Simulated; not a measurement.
Th2+, 88 electrons, occupied as [Rn] 5f1 6d1.

All-electron calculation, Dirac Kohn-Sham, PBE, spin-unpolarised, spherical densities, point nucleus; open shells fill j = l - 1/2 first. Program: a radial shooting solver on a logarithmic mesh with Libxc functionals.

Energy parts (hartree):
| part | energy |
|---|---|
| total | -26535.8730 |
| kinetic | 32188.2696 |
| electron-nucleus | -68166.7357 |
| Hartree | 9902.0557 |
| exchange-correlation | -459.4627 |

Orbitals (lengths in bohr, moments of r in powers of bohr; <r^-3> diverges for s and p1/2; r(max) is where P^2 peaks):
orbital,occ.,eigenvalue (hartree),<r>,r(max),<1/r>,<r^-3>
1s1/2,2,-4036.012,0.01409,0.008434,118.3,-
2s1/2,2,-747.7993,0.05841,0.05016,29.75,-
2p1/2,2,-720.3946,0.04745,0.03601,29.64,-
2p3/2,4,-594.1624,0.05741,0.04469,22.21,32620
3s1/2,2,-187.5854,0.1520,0.1414,10.84,-
3p1/2,2,-175.1792,0.1430,0.1311,10.74,-
3p3/2,4,-146.2651,0.1610,0.1484,8.775,8014
3d3/2,4,-126.5369,0.1390,0.1144,8.678,1422
3d5/2,6,-120.6074,0.1443,0.1190,8.274,1108
4s1/2,2,-47.37245,0.3314,0.3154,4.639,-
4p1/2,2,-41.82920,0.3303,0.3116,4.525,-
4p3/2,4,-34.37826,0.3663,0.3455,3.850,2085
4d3/2,4,-25.52474,0.3643,0.3338,3.667,345.1
4d5/2,6,-24.14752,0.3753,0.3436,3.526,261.9
4f5/2,6,-12.53513,0.3677,0.2943,3.248,63.46
4f7/2,8,-12.18409,0.3732,0.2986,3.194,59.55
5s1/2,2,-10.65606,0.6983,0.6609,2.036,-
5p1/2,2,-8.55048,0.7294,0.6822,1.922,-
5p3/2,4,-6.84771,0.8089,0.7541,1.675,474.5
5d3/2,4,-3.77976,0.9169,0.8226,1.447,63.52
5d5/2,6,-3.53074,0.9459,0.8467,1.395,47.55
5f5/2,1,-0.50412,1.644,1.164,0.8198,4.230
5f7/2,0,-0.48226,1.693,1.189,0.7973,3.841
6s1/2,2,-2.03928,1.554,1.424,0.8529,-
6p1/2,2,-1.44606,1.742,1.563,0.7521,-
6p3/2,4,-1.17054,1.966,1.755,0.6537,74.40
6d3/2,1,-0.51356,2.825,2.363,0.4483,5.638
6d5/2,0,-0.49179,2.928,2.451,0.4313,4.148
7s1/2,0,-0.52273,3.679,3.358,0.3444,-
7p1/2,0,-0.39124,4.330,3.954,0.2907,-
7p3/2,0,-0.34883,4.764,4.398,0.2631,11.98

The highest occupied level is 5f5/2 at -13.718 eV. The configuration is held as typed, so some empty levels lie below it. For comparison, the ionisation energy in NIST's Atomic Spectra Database is 18.32 eV (semi-empirical). In exact Kohn-Sham theory the highest level is minus the ionisation energy, but local and semilocal functionals leave it too shallow, through self-interaction and a potential that decays too fast; potentials with the right tail come closer. The density falls to 0.001 e/bohr^3 at r = 4.13 bohr. Summed over all electrons, <r^2> = 62.63 bohr^2, which gives a Langevin (diamagnetic) susceptibility term of -49.6 x 10^-6 cm^3/mol.

Beside tabulated values, note that spin-unpolarised runs miss the spin-polarisation part of the exchange energy of open shells.

Time and hardware: the run behind this took 0.25 s of wall time on one thread (processor not recorded).
